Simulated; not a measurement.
Problem. These are the eigenvalues of the occupied orbitals of an atom or ion with whole-number occupations (eV). Calculated with a radial shooting solver on a logarithmic mesh with Libxc functionals: Dirac Kohn-Sham, BLYP, spin-unpolarised, spherical densities, finite nucleus; Fermi nuclear charge, rms radius of each element as measured or else 0.836 A^(1/3) + 0.57 fm.

orbital  eigenvalue
1s1/2     -118743.9
2s1/2     -22270.24
2p1/2     -21507.16
2p3/2     -17467.58
3s1/2     -5641.752
3p1/2     -5289.052
3p3/2     -4355.727
3d3/2     -3790.007
3d5/2     -3601.697
4s1/2     -1446.596
4p1/2     -1286.089
4p3/2     -1041.414
4d3/2     -783.9518
4d5/2     -739.0875
4f5/2     -400.5332
4f7/2     -388.7326
5s1/2     -323.0012
5p1/2     -259.9785
5p3/2     -201.2422
5d3/2     -108.5106
5d5/2      -99.7756
6s1/2      -49.0206
6p1/2      -30.7084
6p3/2      -21.1707
7s1/2       -4.0983
5f5/2       -4.0627
6d3/2       -2.3146

Which element is it, and in what charge state? The configuration may be excited. Open shells, if any, fill j = l - 1/2 first.

Solution. Z = 93, neptunium, charge 0: Np in [Rn] 5f4 6d1 7s2. The list shows which subshells hold electrons but not how many an open one holds; the 1s level, -4363.8 hartree, gives Z - s = 93.4 by -(Z - s)^2/2, which with screening and relativity narrows Z to a few neighbours, and the depths of the outer levels then fix element, charge and occupations together.

The run behind this took 0.23 s of wall time on one thread (processor not recorded).
